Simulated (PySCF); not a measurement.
B(H)2(F)(SH2) (BFH₄S), SMILES FB.S (of its parts, which are bonded in the computed structure), neutral, multiplicity 1. Heavy atoms are numbered as in [BH2:1][F:4].[SH2:5]. Hydrogens are named by the atom that carries them.

Geometry optimised at B3LYP-D3(BJ)/def2-TZVP.

Method: B3LYP/pcSseg-2 in PySCF.

GIAO shieldings, no solvent; atoms alike by connectivity are averaged. δ = σ(ref) − σ: ¹¹B against BF3 (σ = 86.3 ppm); ¹H against TMS (σ = 31.68 ppm); ¹⁹F against CFCl3 (σ = 159.6 ppm); ³³S against H2S (σ = 688.9 ppm), references at their B3LYP-D3(BJ)/def2-TZVP geometries, non-relativistic.

| atoms | nucleus | count | δ (ppm) |
|---|---|---|---|
| B1 (BH2) | ¹¹B | 1 | ___ |
| H on B1 | ¹H | 2 | 4.97 |
| H on S5 | ¹H | 2 | 2.01 |
| F4 | ¹⁹F | 1 | ___ |
| S5 (SH2) | ³³S | 1 | 82.9 |

Question: Some entries are withheld; supply them. (Estimate from the structure and the level; the computed values follow.)

Answer: 
- B1 (BH2), δ (ppm): 18.2
- F4, δ (ppm): -117.9
